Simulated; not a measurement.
The numbers below are computed, except where a source is named.
Species: Mc3+. Configuration: [Rn] 5f14 6d9 7s2 7p1 (not the ground configuration). Level of theory: scalar-relativistic Kohn-Sham, PBE, spin-polarised, spherical densities, finite nucleus; open shells are filled with parallel spins first (spin-orbit coupling, left out, can overturn this in heavy ions); Fermi nuclear charge, rms radius 6.1 fm (estimated from 0.836 A^(1/3) + 0.57 fm) (a radial shooting solver on a logarithmic mesh with Libxc functionals).

X-ray form factor f0, the Fourier transform of the density (f0(0) = 112):

sin(theta)/lambda (1/angstrom),f0 (electrons)
0.05,110.904
0.1,107.861
0.15,103.467
0.2,98.384
0.25,93.129
0.3,88.023
0.4,78.786
0.5,70.978
0.6,64.387
0.8,53.918
1,46.077
1.25,38.905
1.5,33.671
2,25.925

Cost: the run behind this took 0.3 s of wall time on one thread (processor not recorded).
